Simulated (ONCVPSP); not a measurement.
# PBE ONCV dataset for astatine, scalar-relativistic all-electron reference.

| Quantity | Value |
| --- | --- |
| Element | astatine |
| Generator | ONCVPSP 4.0.1 |
| Type | optimised norm-conserving Vanderbilt (ONCV) |
| Functional | PBE |
| Relativity | scalar-relativistic |
| Frozen core | [Xe] |
| Valence charge | 31 |
| Reference configuration | 4f14 5d10 6s2 6p5 |
| Partial waves | 6s: rc 1.40 bohr, ncon 4, nbas 8, qcut 5.2 1/bohr, 2 projectors, debl 2.1 Ha; 6p: rc 2.15 bohr, ncon 4, nbas 7, qcut 3.3 1/bohr, 2 projectors, debl 3.3 Ha; 5d: rc 1.80 bohr, ncon 4, nbas 9, qcut 7.4 1/bohr, 3 projectors, debl 0.4 Ha; 4f: rc 0.45 bohr, ncon 4, nbas 9, qcut 40 1/bohr, 1 projector |
| Local potential | polynomial inside 0.35 bohr (lpopt 3, dvloc0 -1 Ha) |
| Core correction | Teter function, fcfact 4, rcfact 1.2 |

All-electron outer shells of the reference configuration (PBE, scalar-relativistic, ld1.x):

```
shell  level (eV)  outermost node (bohr)  outermost maximum (bohr)
   4f     -194.49                      –                      0.33
   5s     -186.52                   0.43                      0.74
   5p     -116.83                   0.46                      0.82
   5d      -39.62                   0.49                      0.97
   6s      -19.37                   0.93                      1.70
   6p       -6.67                   1.07                      2.19
```

Question: Does this generation succeed?

Answer: No. ONCVPSP 4.0.1 stopped with "optimize: ERROR ps0norm > uunorm, code will stop": the continuity conditions at rc already need more norm inside rc than the all-electron wave has, so norm conservation cannot be met. It happened in the s channel.

Cost: the ONCVPSP run behind this lasted 0.31 s of wall time on one thread (processor not recorded).
